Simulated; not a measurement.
One geometry of GaMe3 (C₃H₉Ga), several levels of theory.

```yaml
crystal:
  periodic: [false, false, false]
  atoms:
    - {symbol: C, position_ang: [1.974391, -0.021557, -0.014980]}
    - {symbol: C, position_ang: [-0.969822, 1.721135, -0.005353]}
    - {symbol: C, position_ang: [-1.004811, -1.699686, 0.011223]}
    - {symbol: Ga, position_ang: [-0.000370, 0.000501, -0.008031]}
    - {symbol: H, position_ang: [2.397382, -1.035718, -0.063495]}
    - {symbol: H, position_ang: [2.359041, 0.468713, 0.895270]}
    - {symbol: H, position_ang: [2.361373, 0.558784, -0.868949]}
    - {symbol: H, position_ang: [-1.567528, 1.814309, 0.917172]}
    - {symbol: H, position_ang: [-1.683724, 1.761532, -0.844701]}
    - {symbol: H, position_ang: [-0.304074, 2.594050, -0.072372]}
    - {symbol: H, position_ang: [-2.095197, -1.559459, -0.020899]}
    - {symbol: H, position_ang: [-0.757417, -2.273861, 0.920033]}
    - {symbol: H, position_ang: [-0.709255, -2.328733, -0.844918]}
basis:
  gaussian: {orbitals: def2-TZVP, initial_orbitals: start.molden}
hamiltonian: {xc: {name: B2PLYP}}
scf: {omitted_lower_state_checks: [starts]}
```

The file start.molden holds the orbitals of an earlier run on this structure, at another level or in another basis.

```sh
$ dft run in.yaml --threads 2 --pin off --events-out ev --progress --plain --max-ram 4352MiB
```

It prints (some lines left out):

```
Functional definition: B2PLYP
  name "B2PLYP"
  cite "Grimme, J. Chem. Phys. 124, 034108 (2006) doi:10.1063/1.2148954"
  cite "Becke, Phys. Rev. A 38, 3098 (1988) doi:10.1103/PhysRevA.38.3098"
  cite "Lee, Yang & Parr, Phys. Rev. B 37, 785 (1988) doi:10.1103/PhysRevB.37.785"
  parameter a = 0.53
  parameter c = 0.27
  exchange = (1 - a)*b88_x + a*exact_x
  correlation = (1 - c)*lyp_c + c*(mp2_os + mp2_ss)
these checks for a lower state are left out or cut short: starts
1358 factors; integrals over basis functions are off by at most 1.2e-3 eV
mean field evaluation 1: about -55617.1116 eV, gradient 9.9e0 eV
mean field evaluation 2: about -55617.2157 eV, gradient 1.5e-1 eV
mean field evaluation 4: about -55617.2640 eV, gradient 3.2e-4 eV
mean field -55617.26398585 eV, -2043.8967527445 hartree, gradient 4.2e-6 eV, S^2 0.000000; 0 other end points of the search recorded, 0 dependent functions left out
12 core orbitals not correlated: weight in the atoms' cores, before any rotation towards them, 1.000 or more for the frozen orbitals, at most 0.000 for the correlated occupied ones
reference -55617.26417911 eV, -2043.8967598468 hartree; 17, 17 occupied and 166, 166 virtual orbitals, 1358 factors
second order -25.05023625 eV of doubles, -0.00000000 eV of singles
Total energy: -55624.02774290 eV, -2044.1453162315 hartree
Checks for a lower state left out: starts
```

It took 4.9 s on 2 threads of Intel Xeon Platinum 8488C on a shared host.

The first input with `gaussian: {orbitals: def2-SVP, initial_orbitals: start.molden}`, `hamiltonian: {xc: pbe, dispersion: d4}`, `output: {orbitals: {seedname: orbitals}}` (abridged; 1.4 s):

```
Functional definition: PBE
mean field -55614.13574594 eV, -2043.7817920480 hartree, gradient 1.7e-5 eV, S^2 0.000000
Total energy: -55614.35878015 eV, -2043.7899884043 hartree
Checks for a lower state left out: starts
```

As the first input, with `hamiltonian: {xc: r2scan, dispersion: d4}`, `output: {orbitals: {seedname: orbitals}}` (abridged; 3.7 s):

```
Functional definition: r2SCAN
mean field -55635.01600765 eV, -2044.5491275129 hartree, gradient 1.6e-5 eV, S^2 0.000000
Total energy: -55635.07304883 eV, -2044.5512237374 hartree
Checks for a lower state left out: starts
```

First input, but with `hamiltonian: {xc: pbe0, dispersion: d4}`, `output: {orbitals: {seedname: orbitals}}` (abridged; 3.8 s):

```
Functional definition: PBE0
mean field -55626.40102026 eV, -2044.2325325658 hartree, gradient 1.0e-5 eV, S^2 0.000000
Total energy: -55626.59084883 eV, -2044.2395086370 hartree
Checks for a lower state left out: starts
```

Geometry: PBE0-D4/def2-SVP.

Correlated methods freeze 12 core orbitals; core or outer-core shells of Ga are correlated, in sets that lack core-valence functions.
